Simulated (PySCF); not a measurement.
HNSi, SMILES [Si-]#[NH+]. Heavy atoms are numbered as in [NH+:2]#[Si-:3]. Hydrogens are named by the atom that carries them.

Geometry optimised at PBE0-D3(BJ)/def2-TZVPD.

Computed with PBE/def2-TZVPD (PySCF).

ESP charges are fitted to the potential on shells at 1.4 to 2.0 van der Waals radii. Atomic charges (e), one atom of each kind:

```
atom     ESP fit  meta-Löwdin    IAO
-------  -------  -----------  -----
H on N2     0.35         0.25   0.28
N2 (NH)    -0.60        -0.61  -0.72
Si3         0.26         0.36   0.44
```
